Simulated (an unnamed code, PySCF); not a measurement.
This unnamed-code input computes a SVWN5/def2-TZVPD energy:

Unnamed-code input:
```yaml
crystal:
  periodic: [false, false, false]
  atoms:
    - {symbol: Br, position_ang: [0.42877912, 0.09205850, 0.55726937]}
    - {symbol: H, position_ang: [-0.38460798, 1.11982315, 1.13864595]}
    - {symbol: O, position_ang: [-1.38649416, -0.34871627, -1.87152684]}
    - {symbol: H, position_ang: [-1.80168252, -1.23196210, -1.90147051]}
    - {symbol: H, position_ang: [-0.97347071, -0.11130908, -2.72384759]}
    - {symbol: H, position_ang: [-0.75555457, -0.20886916, -1.04554114]}
basis:
  gaussian:
    orbitals: def2-TZVPD
hamiltonian:
  xc: {name: SVWN5}
total_charge: 1
output: {forces: true}
```

**Question.** Write an input for the same energy in PySCF and say what it gives.

**Answer.** 
```python
from pyscf import gto, scf, dft

mol = gto.M(
    atom='''
    Br    0.42877912    0.09205850    0.55726937
    H    -0.38460798    1.11982315    1.13864595
    O    -1.38649416   -0.34871627   -1.87152684
    H    -1.80168252   -1.23196210   -1.90147051
    H    -0.97347071   -0.11130908   -2.72384759
    H    -0.75555457   -0.20886916   -1.04554114
    ''',
    basis='def2-tzvpd',
    charge=1,
    spin=0,
    verbose=4,
)

mf = dft.RKS(mol, xc='svwn').density_fit(auxbasis='def2-universal-jkfit')
mf.grids.level = 3
mf.conv_tol = 1e-9
mf.max_cycle = 100
mf.max_memory = 1500
mf.kernel()
if not mf.converged:
    mf = mf.newton()
    mf.kernel(mf.make_rdm1())
mf.analyze()
```
It gives -2647.40641 Eh, and the unnamed code -2647.40635 Eh, a difference of 0.06 mEh, from the treatment of integrals and grids.

It need not be the lowest isomer of its formula.
